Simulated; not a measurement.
A set of 12 reactions (substitution), with CCSD(T)/CBS values in kJ/mol:

| reaction | ΔE |
| --- | --- |
| `CCSCC` + NH₃ → `CCSCN` + CH₄ | 25.2 |
| `O=CC(O)S` + `CCO` → `CCOC=O` + `OCS` | -33.7 |
| `Cc1nccs1` + `N[SiH](O)O` → `CN[SiH](O)O` + `c1cscn1` | 59.7 |
| `[CH3][AlH][BH]O` + `NB(Cl)Cl` → `CNB(Cl)Cl` + `O[BH][AlH2]` | 68.5 |
| `BCC[SiH2]C` + `BO` → `BOC[SiH2]C` + `BC` | 46.7 |
| `[SiH3]C(Cl)Cl` + HBr → `ClC(Cl)Br` + SiH₄ | 65.8 |
| `BC(C)=O` + `OC[SiH2]F` → `COC[SiH2]F` + `BC=O` | 89.8 |
| `[CH3][GeH2][GeH3]` + `[NH2][Al]([OH])[SiH3]` → `C[O][Al]([NH2])[SiH3]` + `[GeH3][GeH3]` | 92.1 |
| `C[CH2][Ge][Cl]` + `O[SiH2][SiH3]` → `CO[SiH2][SiH3]` + `[CH3][Ge][Cl]` | 43.5 |
| `C[O][SnH3]` + `F[C]1(S)[NH][AlH]1` → `CS[C]1(F)[NH][AlH]1` + `[OH][SnH3]` | -56.5 |
| `C[CH2][Sn][Cl]` + `O[SiH](O)[SiH3]` → `CO[SiH](O)[SiH3]` + `[CH3][Sn][Cl]` | 43.8 |
| `CCNC` + `N=C1O[SiH]1O` → `CO[SiH]1OC1=N` + `CCN` | 26.1 |

Isolated molecules relaxed with PBE0-D4/def2-TZVP; ΔE leaves out vibrations. CBS: MP2 limit from def2 TZ/QZ plus the TZ coupled-cluster correction, frozen cores. This one scheme is used for every species. Functionals use def2-TZVPP. B3LYP here is the variant with VWN-RPA as its local correlation; programs differ in this. def2 core potentials past Kr. For Br, Ge, Sn outer-core shells are correlated without core-valence functions, which leaves a few kJ/mol of doubt a bond. Scalar relativity is left out up to krypton. One conformer a species, not always the lowest. Close contacts that the SMILES don't draw, and that count in the energies: O···B 1.75 Å in `BC(C)=O`.

Problem. Give the mean, mean absolute and largest difference (level minus CCSD(T)/CBS, kJ/mol) for: PBE0-D4, B3LYP-D4, ωB97X-V, ωB97M-V, B2PLYP, PBE, PBE0, MP2/def2-TZVPP, SCS-MP2/def2-TZVPP, CCSD/def2-TZVPP, CCSD(T)/def2-TZVPP, HF/CBS(def2), MP2/CBS(def2), CCSD/CBS(def2). (Estimate.)

Solution. The program gave:
| level | mean | mean absolute | largest |
| --- | --- | --- | --- |
| PBE0-D4 | -1.4 | 2.7 | -7.4 |
| B3LYP-D4 | -5.6 | 6.6 | -12.7 |
| ωB97X-V | -4.5 | 5.1 | -11.3 |
| ωB97M-V | -2.0 | 3.2 | -6.9 |
| B2PLYP | -4.0 | 4.7 | -7.7 |
| PBE | -3.1 | 4.7 | -8.9 |
| PBE0 | -1.7 | 3.6 | 7.9 |
| MP2/def2-TZVPP | 1.7 | 3.2 | 6.1 |
| SCS-MP2/def2-TZVPP | -2.2 | 2.4 | -5.0 |
| CCSD/def2-TZVPP | -1.9 | 3.0 | -5.5 |
| CCSD(T)/def2-TZVPP | -1.5 | 2.0 | -3.9 |
| HF/CBS(def2) | -9.4 | 12.6 | -21.6 |
| MP2/CBS(def2) | 3.2 | 4.9 | 9.0 |
| CCSD/CBS(def2) | -0.4 | 1.1 | 2.1 |

The largest T1 diagnostic in the set is 0.021, for `BC=O` (customary mark 0.02).

CCSD(T)/CBS is a level of theory with its own doubt, and the functionals carry their triple-zeta basis error, so these figures describe this set and don't rank the functionals.

Wall-clock times of runs on species here (2 to 16 atoms): PBE0-D4/def2-TZVPP single point (48 runs), 0.25 to 4.8 s each on 2 to 4 threads; B3LYP-D4/def2-TZVPP single point (48 runs), 0.4 to 7.5 s each on 2 to 4 threads; wB97X-V/def2-TZVPP single point (48 runs), 0.75 to 13 s each on 2 to 4 threads; wB97M-V/def2-TZVPP single point (48 runs), 0.9 to 18 s each on 2 to 4 threads; CCSD(T)/def2-TZVPP single point (48 runs), 0.55 s to 15 min each on 2 to 4 threads, plus one NVIDIA H100 GPU for 5 of the runs; PBE0-D4/def2-TZVP vibrational analysis (41 runs), 1.7 s to 5.2 min each on 2 to 4 threads, plus one NVIDIA H100 GPU for one of the runs. They ran on various AMD EPYC, Arm Neoverse and Intel Xeon processors (where recorded). Some hosts and some GPUs were shared with other jobs. The program was a development build.
